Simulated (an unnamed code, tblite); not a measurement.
Cost and result up the ladder for BMe2(SiH3) (C₂H₉BSi) (13 atoms). Charge 0, multiplicity 1. Geometry: PBE-D4/def2-SVP.

```csv
atom,x (Å),y (Å),z (Å)
B1,0.175,0.025,0.081
C2,1.050,1.325,0.012
H3,1.880,1.375,0.748
H4,0.481,2.277,0.013
H5,1.528,1.280,-0.999
C6,0.681,-1.255,0.838
H7,0.312,-1.107,1.884
H8,1.786,-1.329,0.919
H9,0.259,-2.224,0.505
Si10,-1.657,-0.048,-0.819
H11,-1.656,-1.078,-1.927
H12,-2.125,1.257,-1.418
H13,-2.714,-0.497,0.165
```

The unnamed code on 4 threads of Arm Neoverse V2 on a shared host; xTB runs through tblite. Times are rough, summed over both states, and most runs start from the orbitals of an earlier one. PBE0-D4/def2-TZVP serves as the yardstick here, not as an exact answer. The other state is a doublet.

The xTB rows come from tblite.

Raw xTB energies of ions are shifted by several eV.

| level | functions | wall time | vertical IE (eV) | difference from PBE0-D4/def2-TZVP (eV) |
| --- | --- | --- | --- | --- |
| GFN2-xTB | 30 | - | 12.60 | 3.00 |
| GFN1-xTB | 39 | - | 13.89 | 4.29 |
| PBE-D4/def2-TZVP | 184 | 3 s | 9.38 | -0.22 |
| PBE0-D4/def2-TZVP | 184 | 4 s | 9.60 | 0.00 |
| r2SCAN-D4/def2-TZVP | 184 | 6.1 s | 9.45 | -0.15 |
